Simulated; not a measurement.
Relaxation of [AlH4]− (start shape: square pyramidal with the centre at the apex). Method: frozen-core CCSD(T)/def2-TZVPD, restricted.

Input:
```yaml
crystal:
  periodic: [false, false, false]
  atoms:
    - { symbol: Al, position_ang: [0.0, 0.0, 0.531] }
    - { symbol: H, position_ang: [1.4234, 0.0, -0.1327] }
    - { symbol: H, position_ang: [0.0, 1.4234, -0.1327] }
    - { symbol: H, position_ang: [-1.4234, 0.0, -0.1327] }
    - { symbol: H, position_ang: [0.0, -1.4234, -0.1327] }
basis:
  gaussian: { orbitals: def2-TZVPD }
correlation:
  method: ccsd_t
scf:
  omitted_lower_state_checks: [cluster_reference, increment]
total_charge: -1
magnetization:
  spin_polarized: false
relax:
  f_tol: 0.004
  max_steps: 150
  escape_saddle: false
```

Output:

```
[...]
cycle   5  -4.08904874 eV  change    2.9e-4 eV  update   5.7e-4  0.08 s
cycle   6  -4.08899922 eV  change    5.0e-5 eV  update   1.5e-4  0.08 s
cycle   7  -4.08901910 eV  change   -2.0e-5 eV  update   4.2e-5  0.08 s
cycle   8  -4.08903216 eV  change   -1.3e-5 eV  update   1.1e-5  0.08 s
cycle   9  -4.08903182 eV  change    3.4e-7 eV  update   3.0e-6  0.07 s
perturbative tasks: 0 of 660
perturbative tasks: 33 of 660
perturbative tasks: 66 of 660
perturbative tasks: 99 of 660
perturbative tasks: 132 of 660
perturbative tasks: 165 of 660
perturbative tasks: 198 of 660
perturbative tasks: 231 of 660
perturbative tasks: 264 of 660
perturbative tasks: 297 of 660
perturbative tasks: 330 of 660
perturbative tasks: 363 of 660
perturbative tasks: 396 of 660
perturbative tasks: 429 of 660
perturbative tasks: 462 of 660
perturbative tasks: 495 of 660
perturbative tasks: 528 of 660
perturbative tasks: 561 of 660
perturbative tasks: 594 of 660
perturbative tasks: 627 of 660
perturbative correction -0.07379858 eV, -0.0027120477 hartree
the calculation of the forces begins
relax step  13: F+E_penalty+E_count = -6650.42048331 eV  Δ(F+E_penalty+E_count) = -1.917e-1 eV  max|allowed force component| = 6.285e-2 eV/Å  Δτ_max = 0.2000 Å  (30 SCF iters, accepted)
these checks for a lower state are left out or cut short: starts, cluster_reference, orbital_swaps, neighbouring_geometries, increment
integrals: 0.05 GiB planned
631 factors; integrals over basis functions are off by at most 4.8e-4 eV
mean field: 0.11 GiB planned
mean field -6646.26034389 eV, -244.2455626409 hartree, gradient 9.5e-6 eV, S^2 0.000000; 0 other end points of the search recorded, 0 dependent functions left out
5 core orbitals not correlated
reference -6646.26034389 eV, -244.2455626409 hartree; 4, 4 occupied and 70, 70 virtual orbitals, 631 factors
densities: 0.24 GiB planned
second order -3.22105877 eV of doubles, -0.00000000 eV of singles
coupled cluster: 0.19 GiB planned
cycle   1  -3.84781834 eV  change   -6.3e-1 eV  update   6.0e-2  0.09 s
cycle   2  -4.08519213 eV  change   -2.4e-1 eV  update   2.1e-2  0.09 s
cycle   3  -4.08977176 eV  change   -4.6e-3 eV  update   4.9e-3  0.09 s
cycle   4  -4.08862337 eV  change    1.1e-3 eV  update   1.9e-3  0.08 s
cycle   5  -4.08832771 eV  change    3.0e-4 eV  update   5.7e-4  0.07 s
cycle   6  -4.08827707 eV  change    5.1e-5 eV  update   1.5e-4  0.06 s
cycle   7  -4.08829662 eV  change   -2.0e-5 eV  update   4.2e-5  0.06 s
cycle   8  -4.08830976 eV  change   -1.3e-5 eV  update   1.1e-5  0.06 s
cycle   9  -4.08830939 eV  change    3.7e-7 eV  update   3.0e-6  0.06 s
perturbative tasks: 0 of 660
perturbative tasks: 33 of 660
perturbative tasks: 66 of 660
perturbative tasks: 99 of 660
perturbative tasks: 132 of 660
perturbative tasks: 165 of 660
perturbative tasks: 198 of 660
perturbative tasks: 231 of 660
perturbative tasks: 264 of 660
perturbative tasks: 297 of 660
perturbative tasks: 330 of 660
perturbative tasks: 363 of 660
perturbative tasks: 396 of 660
perturbative tasks: 429 of 660
perturbative tasks: 462 of 660
perturbative tasks: 495 of 660
perturbative tasks: 528 of 660
perturbative tasks: 561 of 660
perturbative tasks: 594 of 660
perturbative tasks: 627 of 660
perturbative correction -0.07393744 eV, -0.0027171509 hartree
the calculation of the forces begins
relax step  14: F+E_penalty+E_count = -6650.42259072 eV  Δ(F+E_penalty+E_count) = -2.107e-3 eV  max|allowed force component| = 2.653e-2 eV/Å  Δτ_max = 0.0232 Å  (30 SCF iters, accepted)
these checks for a lower state are left out or cut short: starts, cluster_reference, orbital_swaps, neighbouring_geometries, increment
integrals: 0.05 GiB planned
631 factors; integrals over basis functions are off by at most 4.8e-4 eV
mean field: 0.11 GiB planned
mean field -6646.26036014 eV, -244.2455632380 hartree, gradient 2.3e-6 eV, S^2 0.000000; 0 other end points of the search recorded, 0 dependent functions left out
5 core orbitals not correlated
reference -6646.26036014 eV, -244.2455632380 hartree; 4, 4 occupied and 70, 70 virtual orbitals, 631 factors
densities: 0.24 GiB planned
second order -3.22167755 eV of doubles, -0.00000000 eV of singles
coupled cluster: 0.19 GiB planned
cycle   1  -3.84840067 eV  change   -6.3e-1 eV  update   6.0e-2  0.09 s
cycle   2  -4.08546268 eV  change   -2.4e-1 eV  update   2.1e-2  0.11 s
cycle   3  -4.09001251 eV  change   -4.5e-3 eV  update   4.9e-3  0.10 s
cycle   4  -4.08885665 eV  change    1.2e-3 eV  update   1.9e-3  0.09 s
cycle   5  -4.08856215 eV  change    2.9e-4 eV  update   5.7e-4  0.08 s
cycle   6  -4.08851227 eV  change    5.0e-5 eV  update   1.5e-4  0.09 s
cycle   7  -4.08853182 eV  change   -2.0e-5 eV  update   4.2e-5  0.07 s
cycle   8  -4.08854489 eV  change   -1.3e-5 eV  update   1.1e-5  0.11 s
cycle   9  -4.08854464 eV  change    2.5e-7 eV  update   3.0e-6  0.11 s
perturbative tasks: 0 of 660
perturbative tasks: 33 of 660
perturbative tasks: 66 of 660
perturbative tasks: 99 of 660
perturbative tasks: 132 of 660
perturbative tasks: 165 of 660
perturbative tasks: 198 of 660
perturbative tasks: 231 of 660
perturbative tasks: 264 of 660
perturbative tasks: 297 of 660
perturbative tasks: 330 of 660
perturbative tasks: 363 of 660
perturbative tasks: 396 of 660
perturbative tasks: 429 of 660
perturbative tasks: 462 of 660
perturbative tasks: 495 of 660
perturbative tasks: 528 of 660
perturbative tasks: 561 of 660
perturbative tasks: 594 of 660
perturbative tasks: 627 of 660
perturbative correction -0.07385861 eV, -0.0027142540 hartree
the calculation of the forces begins
mean field evaluation 160: about -6646.2592 eV, gradient 2.9e-2 eV
relax step  15: F+E_penalty+E_count = -6650.42276340 eV  Δ(F+E_penalty+E_count) = -1.727e-4 eV  max|allowed force component| = 3.110e-4 eV/Å  Δτ_max = 0.0029 Å  (27 SCF iters, accepted)
these checks for a lower state are left out or cut short: cluster_reference, increment
integrals: 0.05 GiB planned
631 factors; integrals over basis functions are off by at most 4.8e-4 eV
mean field: 0.11 GiB planned
mean field -6646.26036014 eV, -244.2455632380 hartree, gradient 2.3e-6 eV, S^2 0.000000; 1 other end points of the search recorded, 0 dependent functions left out
5 core orbitals not correlated
reference -6646.26036014 eV, -244.2455632380 hartree; 4, 4 occupied and 70, 70 virtual orbitals, 631 factors
densities: 0.24 GiB planned
second order -3.22167755 eV of doubles, -0.00000000 eV of singles
coupled cluster: 0.19 GiB planned
cycle   1  -3.84840067 eV  change   -6.3e-1 eV  update   6.0e-2  0.10 s
cycle   2  -4.08546268 eV  change   -2.4e-1 eV  update   2.1e-2  0.09 s
cycle   3  -4.09001251 eV  change   -4.5e-3 eV  update   4.9e-3  0.09 s
cycle   4  -4.08885665 eV  change    1.2e-3 eV  update   1.9e-3  0.08 s
cycle   5  -4.08856215 eV  change    2.9e-4 eV  update   5.7e-4  0.08 s
cycle   6  -4.08851227 eV  change    5.0e-5 eV  update   1.5e-4  0.08 s
cycle   7  -4.08853182 eV  change   -2.0e-5 eV  update   4.2e-5  0.07 s
cycle   8  -4.08854488 eV  change   -1.3e-5 eV  update   1.1e-5  0.10 s
cycle   9  -4.08854464 eV  change    2.4e-7 eV  update   3.0e-6  0.09 s
perturbative tasks: 0 of 660
perturbative tasks: 33 of 660
perturbative tasks: 66 of 660
perturbative tasks: 99 of 660
perturbative tasks: 132 of 660
perturbative tasks: 165 of 660
perturbative tasks: 198 of 660
perturbative tasks: 231 of 660
perturbative tasks: 264 of 660
perturbative tasks: 297 of 660
perturbative tasks: 330 of 660
perturbative tasks: 363 of 660
perturbative tasks: 396 of 660
perturbative tasks: 429 of 660
perturbative tasks: 462 of 660
perturbative tasks: 495 of 660
perturbative tasks: 528 of 660
perturbative tasks: 561 of 660
perturbative tasks: 594 of 660
perturbative tasks: 627 of 660
perturbative correction -0.07385862 eV, -0.0027142540 hartree
the calculation of the forces begins
Total energy: -6650.42276340 eV, -244.3985287364 hartree
Atom 0 at     0.000000    -0.000000     0.000058 Å, force    -0.000000     0.000000    -0.000200 eV/Å
Atom 1 at     1.343119     0.000000     0.949626 Å, force    -0.000039    -0.000000     0.000311 eV/Å
Atom 2 at    -0.000000     1.343095    -0.949554 Å, force     0.000000    -0.000010    -0.000211 eV/Å
Atom 3 at    -1.343119     0.000000     0.949626 Å, force     0.000039    -0.000000     0.000311 eV/Å
Atom 4 at    -0.000000    -1.343095    -0.949554 Å, force     0.000000     0.000010    -0.000211 eV/Å
Dipole moment:     0.000000     0.000000     0.000033 e Å
Checks for a lower state left out: cluster_reference, increment
```

Vibrations at the relaxed geometry, end of the output:

```
perturbative tasks: 429 of 660
perturbative tasks: 462 of 660
perturbative tasks: 495 of 660
perturbative tasks: 528 of 660
perturbative tasks: 561 of 660
perturbative tasks: 594 of 660
perturbative tasks: 627 of 660
perturbative correction -0.07386575 eV, -0.0027145161 hartree
the calculation of the forces begins
mean field evaluation 96: about -6646.2604 eV, gradient 1.5e-6 eV
Total energy: -6650.42275716 eV, -244.3985285071 hartree
Atom 0 at     0.000000     0.000000     0.000058 Å, force    -0.000000     0.000000    -0.000206 eV/Å
Atom 1 at     1.343119     0.000000     0.949626 Å, force    -0.000042    -0.000000     0.000311 eV/Å
Atom 2 at     0.000000     1.343095    -0.949555 Å, force     0.000000    -0.000015    -0.000208 eV/Å
Atom 3 at    -1.343119     0.000000     0.949626 Å, force     0.000042    -0.000000     0.000311 eV/Å
Atom 4 at     0.000000    -1.343095    -0.949555 Å, force     0.000000     0.000015    -0.000208 eV/Å
Dipole moment:     0.000000     0.000000     0.000033 e Å
Vibrations: 761.07 761.16 780.63 780.66 780.67 1657.85 1657.87 1657.90 1743.22 cm⁻¹, zero-point energy 0.655940 eV
Checks for a lower state left out: cluster_reference, increment
```

Outcome: the intended bonds are there, in a shape that is tetrahedral; minimum. Bonds are judged by distance (1.2 times the sum of covalent radii, 1.32 for bridging hydrogen, 1.5 where pieces are held stiffly; atoms across a flat four-ring of two O, N, S or halogen bridges, and doubly bridged s-block atoms, are not joined).
